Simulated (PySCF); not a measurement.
## Static response to an electric field

Al(NMe3)F3, C3H9AlF3N.
Structure used (PBE0-D3(BJ)/def2-SVP), in Å, numbered top down from 1:
```xyz
17
C3H9AlF3N angstrom
Al     0.1610    0.2331   -1.8071
N     -0.0140   -0.0201    0.1597
C      0.6330    1.1257    0.8163
C     -1.4505   -0.0710    0.4727
C      0.6524   -1.2839    0.5104
H      0.5598    1.0419    1.9136
H      0.1459    2.0499    0.4778
H      1.6889    1.1575    0.5155
H     -1.9204    0.8628    0.1356
H     -1.9042   -0.9073   -0.0755
H     -1.6120   -0.2009    1.5559
H      0.1744   -2.1017   -0.0452
H      1.7063   -1.2257    0.2078
H      0.5824   -1.4763    1.5940
F      1.8235    0.2546   -1.9880
F     -0.6288    1.6932   -2.0166
F     -0.6261   -1.1324   -2.3667
```

Level: B3LYP/def2-SVPD (PySCF), static field, nuclei fixed, core orbitals frozen in the response. The polarisability tensor in these axes (au):

```
x   65.13  0.01 -0.17
y    0.01 65.15 -0.23
z   -0.17 -0.23 66.80
```

Diagonalise the tensor; give its mean and Δα, where Δα² is half the sum of the squared differences of the eigenvalues.

Principal values 65.10, 65.13 and 66.85 au; mean 65.69 au = 9.73 Å³ = 10.83 × 10⁻⁴⁰ C²·m²/J; Δα = 1.74 au (3 % of the mean).

What is the dipole moment, and where does it point?

(-0.55, -0.76, 6.03) D, 6.10 D in size, pointing from the negative to the positive side. Measured along this direction, the outermost atoms are F15, F16 and F17 at the negative end and H6, H14 and H11 at the positive end.

Find the Langevin capture rate constant for O2+ (31.990 u) meeting this molecule (143.050 u), k = 2.342 × 10⁻⁹ cm³/s × √(α in Å³ / reduced mass in u).

The reduced mass is 26.14 u, so k = 1.43 × 10⁻⁹ cm³/s. The formula leaves out the permanent dipole, which adds to the capture rate.

Sum over states: ᾱ = Σ f/ω², ω in Eh. What share falls to these 15 lowest TDDFT singlets (eV, f)? 8.06, 0.0114; 8.92, 0.0000; 8.94, 0.1741; 9.24, 0.0002; 9.24, 0.0002; 9.25, 0.0162; 9.26, 0.0161; 9.42, 0.0009; 9.61, 0.0388; 9.61, 0.0394; 9.78, 0.0000; 9.84, 0.1098; 9.96, 0.0077; 9.97, 0.0073; 10.07, 0.0002.

They add up to 3.62 au, 5.5 % of the 65.69 au; the largest single term is 1.61 au, from the state at 8.94 eV. Terms in order: 0.13, 0.00, 1.61, 0.00, 0.00, 0.14, 0.14, 0.01, 0.31, 0.32, 0.00, 0.84, 0.06, 0.05, 0.00 au. Higher excitations give the rest. The strengths listed sum to 0.422.

What are the principal values of the traceless quadrupole moment, Θ = ½Σq(3rr − r²1), about the centre of nuclear charge?

-2.18, -2.12, 4.30 D·Å. The values depend on the origin, since the dipole doesn't vanish. The electronic extent ⟨r²⟩ about the same centre is 1089 bohr², a root-mean-square distance of 2.03 Å for the 74 electrons.

Isolated species at its PBE0-D3(BJ)/def2-SVP geometry, gas phase.

The run behind these numbers computed excited states as well. Time: 2.1 min of wall time (with the writing of density and orbital grids); peak memory 1.0 GiB. Hardware: one thread, Intel Xeon at 2.70 GHz (x86_64), shared host.
